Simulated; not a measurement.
Final energies of borazine in kcal/mol relative to the state "singlet", each level at its own relaxed geometry (unnamed code in def2-TZVP; open shells unrestricted; singlets unrestricted at PBE, unrestricted at r2SCAN, unrestricted at B3LYP (VWN5), unrestricted at PBE0). Multiplicity 5 is not shown (unconverged, doubtful, dissociated or too high). These are local relaxations, not a global search.

The multiplicity alone is fixed; the levels may sit in different spatial states of the open shells.

The structure taken as zero, at PBE0/def2-TZVP:

```xyz
12

B      0.9942    -1.0437    -0.0997
N      1.3514     0.2923     0.2434
B      0.3966     1.3446     0.3501
N     -0.9660     1.0141     0.0969
B     -1.3909    -0.3008    -0.2504
N     -0.3854    -1.3063    -0.3403
H      1.8181    -1.9086    -0.1823
H      2.3198     0.5018     0.4178
H      0.7254     2.4587     0.6402
H     -1.6583     1.7408     0.1664
H     -2.5434    -0.5501    -0.4579
H     -0.6615    -2.2425    -0.5843
```
Charge 0, spin multiplicity 1.

```
state             ends at PBE0 as    PBE  r2SCAN  B3LYP (VWN5)   PBE0
-------  ------------------------  -----  ------  ------------  -----
singlet  bonds of the start (D3h)    0.0     0.0           0.0    0.0
triplet   bonds of the start (Cs)  107.9   108.3         116.0  113.9
```
